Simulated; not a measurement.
Two structures of C2H9AlO, closed shell, reached by relaxing down either side of one saddle point (PBE0-D4/def2-TZVP). Energies are electronic, without zero-point energy. Basis: def2-TZVPP and def2-QZVPP; cores frozen in the correlated methods. Extrapolation: Hartree–Fock as exp(−7.88 √X), correlation as X^−2.97. First:

Al1  (0.331, -0.248, -0.233)
O2  (2.035, -0.366, -0.202)
C3  (-0.626, -1.646, 0.724)
C4  (-0.541, 1.126, -1.316)
H5  (0.778, 1.124, 1.853)
H6  (0.083, 1.391, 1.764)
H7  (2.602, 0.233, -0.685)
H8  (-0.998, -2.410, 0.033)
H9  (0.016, -2.151, 1.450)
H10  (-1.499, -1.254, 1.256)
H11  (0.068, 2.027, -1.427)
H12  (-0.745, 0.752, -2.325)
H13  (-1.506, 1.423, -0.893)
(Å)

Second:

```
atom    x (Å)    y (Å)    z (Å)
 Al1  -0.1608   0.2493   0.4887
  O2   1.8543   0.0403   0.1863
  C3  -0.7721  -1.5929   0.7813
  C4  -0.5839   1.1335  -1.2258
  H5   2.3155   0.5408   0.8691
  H6   0.0331   1.1925   1.7824
  H7   2.1174   0.4061  -0.6656
  H8  -0.6201  -2.2260  -0.0992
  H9  -0.2626  -2.0716   1.6236
 H10  -1.8441  -1.6189   1.0068
 H11  -0.0725   2.0935  -1.3596
 H12  -0.3478   0.5054  -2.0935
 H13  -1.6562   1.3480  -1.2947
```

Q: Which bonds change from the first to the second?

A: C₂H₇AlO ([CH3][Al]([CH3])[OH]) + H₂ → C₂H₇Al ([CH3][AlH][CH3]) + H₂O (still joined by a long Al–O bond); bonds formed: Al1–H6, O2–H5; bonds broken: H5–H6; bonds weakened to dative contacts: Al1–O2.

Q: Give the saddle point's structure and its height above each. (An estimate is asked for; the value comes from the calculation.)

A: By the calculation: 27.06 kcal/mol above the first and 14.06 kcal/mol above the second (CCSD(T) at an estimated basis limit (MP2 extrapolated from triple and quadruple zeta, plus CCSD(T) − MP2 in triple zeta)).
```xyz
13
angstrom
Al 0.0527 0.0399 0.1738
O 1.9382 0.0018 0.2403
C -0.7536 -1.6267 0.7739
C -0.6139 1.1399 -1.2960
H 1.4498 0.7167 1.0918
H 0.5385 1.0542 1.5580
H 2.4406 0.5074 -0.4054
H -0.8436 -2.3409 -0.0514
H -0.1639 -2.1061 1.5603
H -1.7624 -1.4689 1.1689
H -0.0425 2.0628 -1.4323
H -0.5819 0.5915 -2.2441
H -1.6580 1.4284 -1.1378
```

T1 diagnostic: at most 0.011.

Labels in which every atom is bracketed show which atoms are joined, not bond orders.

For scale, one of the runs: CCSD(T)/def2-TZVPP, 261 basis functions, launched by `dft run in.yaml --threads 4 --pin off --events-out ev --progress --plain --max-ram 9574MiB`. Time: 110 s of wall clock on 4 CPU threads of an Arm Neoverse V1; the host was shared. Peak host memory: 6.1 GiB.
